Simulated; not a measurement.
Starting geometry of a relaxation: GeH6, start shape: pentagonal pyramidal.

```xyz
7

Ge     0.0000     0.0000    -0.0692
H      0.0000     0.0000     1.5244
H      1.5782     0.0000    -0.2910
H      0.4877     1.5009    -0.2910
H     -1.2768     0.9276    -0.2910
H     -1.2768    -0.9276    -0.2910
H      0.4877    -1.5009    -0.2910
```
Charge 0, spin multiplicity 1.

Calculation: PBE-D3(BJ)/def2-TZVP, restricted.

After 37 energy evaluations the energy has fallen by 7.69 eV and it ends as a complex of GeH4 + H2 (closest contact H3···H4 3.1 Å), SMILES [GeH4].[H][H]. Against the intended bonding: No longer counted as bonds: Ge1–H4 (1.59 → 3.52 Å), Ge1–H5 (1.59 → 3.56 Å). Newly counted as bonds: H4–H5 (1.86 → 0.75 Å). The end point (Cs): minimum of the loosely bound pieces.

Final geometry:
```xyz
7

Ge     0.3151    -0.9377     0.1793
H      0.0633    -0.2397     1.5327
H      1.3637    -0.1387    -0.6239
H     -0.4556     2.3989    -0.6138
H     -1.1213     2.2891    -0.2814
H     -1.0039    -1.0029    -0.6198
H      0.8386    -2.3691     0.4272
```

Distances between the pieces and their soft modes are only loosely converged. Bonds are judged by distance (1.2 times the sum of covalent radii, 1.32 for bridging hydrogen, 1.5 where pieces are held stiffly; atoms across a flat four-ring of two O, N, S or halogen bridges, and doubly bridged s-block atoms, are not joined).

The first relaxation and Hessian took roughly 29 core-seconds.
